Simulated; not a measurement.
All-electron atom: the germanium ion Ge9+ in [Ne] 3s2 3p5 3d5 4p1 (not the ground configuration). Method: scalar-relativistic Kohn-Sham, BLYP, spin-polarised, spherical densities, finite nucleus; open shells are filled with parallel spins first; Fermi nuclear charge, rms radius 4.0742 fm; computed with a radial shooting solver on a logarithmic mesh with Libxc functionals.

Unscreened Slater integrals over Kohn-Sham orbitals (cm^-1). They are taken over the spin-up orbitals.

| integral | value |
|---|---|
| F0(4p,4p) | 141750 |
| F2(4p,4p) | 75212 |
| F0(4p,3d) | 179740 |
| F2(4p,3d) | 49369 |
| G1(4p,3d) | 16628 |
| G3(4p,3d) | 16398 |
| F0(4p,3p) | 178980 |
| F2(4p,3p) | 50364 |
| G0(4p,3p) | 13510 |
| G2(4p,3p) | 16362 |
| F0(4p,3s) | 178980 |
| G1(4p,3s) | 14880 |
| F0(3d,3d) | 348700 |
| F2(3d,3d) | 173110 |
| F4(3d,3d) | 110300 |
| F0(3d,3p) | 339940 |
| F2(3d,3p) | 165860 |
| G1(3d,3p) | 195040 |
| G3(3d,3p) | 123990 |
| F0(3d,3s) | 340810 |
| G2(3d,3s) | 149550 |
| F0(3p,3p) | 335870 |
| F2(3p,3p) | 169730 |
| F0(3p,3s) | 336470 |
| G1(3p,3s) | 222670 |
| F0(3s,3s) | 337510 |

Derived for the open shells (J is the average intra-shell exchange parameter used in DFT+U). 3p: J = F2/5 = 33950 cm^-1. 3d: Racah B = F2/49 - 5 F4/441 = 2282 cm^-1, C = 35 F4/441 = 8754 cm^-1, C/B = 3.84, F4/F2 = 0.637, J = (F2 + F4)/14 = 20240 cm^-1. 4p: J = F2/5 = 15040 cm^-1.

Cost: the run behind this took 0.16 s on one thread (processor not recorded).
